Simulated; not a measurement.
Input (wB97X-V/def2-TZVPD):

Input:
```yaml
crystal:
  periodic: [false, false, false]
  atoms:
    - {symbol: Ge, position_ang: [-0.00000000, -0.00000000, -1.54512964]}
    - {symbol: Te, position_ang: [0.00000000, 0.00000000, 0.95084901]}
basis:
  gaussian:
    orbitals: def2-TZVPD
hamiltonian:
  xc: {name: wB97X-V}
total_charge: -1
magnetization: {spin_polarized: true, initial_magnetization: 1}
output: {forces: true}
```

Output:

```
WARN dft: RAYON_NUM_THREADS=1 ignored (pool sized by the plan → 1); use --threads N
Functional definition: wB97X-V
integrals: 0.06 GiB planned
888 factors; their error is unknown
integrals: 0.09 GiB planned
187 factors; integrals over basis functions are off by at most 1.8e-4 eV
mean field: 0.84 GiB planned
mean field evaluation 1: about -63806.2470 eV, gradient 1.6e1 eV
mean field evaluation 2: about -63806.4513 eV, gradient 1.7e1 eV
mean field evaluation 4: about -63807.1125 eV, gradient 5.9e-1 eV
mean field evaluation 8: about -63807.1220 eV, gradient 6.6e-2 eV
mean field evaluation 16: about -63807.3828 eV, gradient 1.5e-3 eV
mean field -63807.38281789 eV, -2344.8780683599 hartree, gradient 6.6e-5 eV, S^2 0.756626; 2 other end points of the search recorded, 0 dependent functions left out
the calculation of the forces begins
reference -63807.38281609 eV, -2344.8780682939 hartree; 29, 28 occupied and 84, 85 virtual orbitals, 888 factors
Total energy: -63807.38281609 eV, -2344.8780682939 hartree
Atom 0 at    -0.000000    -0.000000    -1.545130 Å, force    -0.000000    -0.000000     0.722515 eV/Å
Atom 1 at     0.000000     0.000000     0.950849 Å, force    -0.000000     0.000000    -0.722515 eV/Å
Dipole moment:    -0.000000     0.000000    -0.046151 e Å
```
